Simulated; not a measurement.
Reactions of H7NOSiSn (`N[SiH](O)[SnH3]`).

Isolated molecules relaxed with PBE0-D4/def2-TZVP; ΔE leaves out vibrations. CBS: MP2 limit from def2 TZ/QZ plus the TZ coupled-cluster correction, frozen cores. This one scheme is used for every species. Elements past krypton have def2 core potentials. For Sn outer-core shells are correlated without core-valence functions, which leaves a few kJ/mol of doubt a bond. Each species was taken in one conformer, which may not be the lowest.

(1) Order these by ΔE at CCSD(T)/CBS, lowest first. (Best estimate.)
A. `N[SiH](O)[SnH3]` + `N[SiH](F)S` → `N[Si@H](F)S[Si@@H](N)O` + `[SnH4]`
B. `N[SiH](O)[SnH3]` + `N[SiH2]N` → `N[SiH2]N[SiH](N)O` + `[SnH4]`
C. `N[SiH](O)[SnH3]` + CH₃SH → `CS[SiH](N)O` + `[SnH4]`

Largest T1 diagnostic: 0.013, for `[SnH4]`.

## Answers

(1) B (-0.78 eV), A (-0.69 eV), C (-0.53 eV).

Wall-clock times of runs on species here: PBE0-D4/def2-TZVP relaxation (8 runs), 2.6 to 75 s each. They ran on 2 to 4 threads of various AMD EPYC, Arm Neoverse and Intel Xeon processors, plus one NVIDIA H100 GPU for 2 of the runs. Shared hosts and GPUs; development build.
